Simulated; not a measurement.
Program: an electronic-structure code.

input.yaml

```yaml
crystal:
  periodic: [false, false, false]
  atoms:
    - { symbol: W, position_ang: [-0.553017, -0.561014, 0.13072] }
    - { symbol: F, position_ang: [0.221939, 0.231977, 1.675399] }
    - { symbol: H, position_ang: [0.893973, -0.307883, -0.647394] }
    - { symbol: H, position_ang: [-0.306997, 0.882745, -0.656036] }
    - { symbol: H, position_ang: [-2.035689, 0.013407, -0.503796] }
    - { symbol: H, position_ang: [0.039434, -2.042747, -0.489425] }
    - { symbol: H, position_ang: [-0.587713, -0.609598, -1.569358] }
    - { symbol: H, position_ang: [2.572499, 2.663081, 2.442825] }
    - { symbol: H, position_ang: [2.059972, 2.130631, 2.364265] }
basis:
  gaussian: { orbitals: def2-mTZVP }
hamiltonian:
  xc: b3lyp
neb:
  order_check: false
  images: 7
  f_tol: 0.03
  max_iterations: 8
  max_displacement: 0.02
  optimiser: lbfgs
  final_atoms:
    - { symbol: W, position_ang: [0.11423547, 0.11580211, -0.48867447] }
    - { symbol: F, position_ang: [0.37704095, 0.40534641, 2.29797706] }
    - { symbol: H, position_ang: [1.5452473, -0.54020169, 0.12802552] }
    - { symbol: H, position_ang: [-0.57081607, 1.54010348, 0.11185233] }
    - { symbol: H, position_ang: [-1.3611266, -0.08155869, 0.30740948] }
    - { symbol: H, position_ang: [-0.06424161, -1.35652022, 0.31743003] }
    - { symbol: H, position_ang: [-0.02066106, -0.03496063, -2.22019157] }
    - { symbol: H, position_ang: [1.2553057, 1.28005784, -0.01090977] }
    - { symbol: H, position_ang: [7.02941693, 7.07253039, 8.30428139] }
  initial_path: idpp
```

Run as:

```bash
$ dft run input.yaml --threads 1 --pin off --max-ram 2048MiB --backend cpu --events-out ev --progress --plain --runs-dir out
```

Task: Is this a sound run?

Result: One atom of the last end point was typed 6 Å (or 6 cell lengths) along each axis away from where it belongs. The program accepted the input, but its numbers aren't properties of this system. The calculation hadn't finished when its time ran out.

```
NEB end point (image 0): max|allowed force component| = 2.158e-2 eV/Å (the criterion of neb.relax_end_points is 1.000e-2)
WARN: NEB end point (image 8): max|allowed force component| = 1.029e0 eV/Å (the criterion of neb.relax_end_points is 1.000e-2). That is over neb.f_tol: it is no minimum, so the barrier can be far off. Relax it first
NEB iter   1: max|band force component| = 1.067e1 eV/Å  barrier→ = 13.9948 eV  barrier← = 5.0906 eV  Δτ_max = 0.0200 Å  (2140 SCF iters)
Error: SIGTERM received: run cancelled behind 517 evaluations of the mean field
```

Time and hardware: the B3LYP/def2-mTZVP path search behind this (9 atoms in its input) was stopped at its time limit after 90 s of wall time on one thread of Arm Neoverse V1, with a peak memory of 0.18 GiB. The host was shared, so the time is rough. The program was a development build.
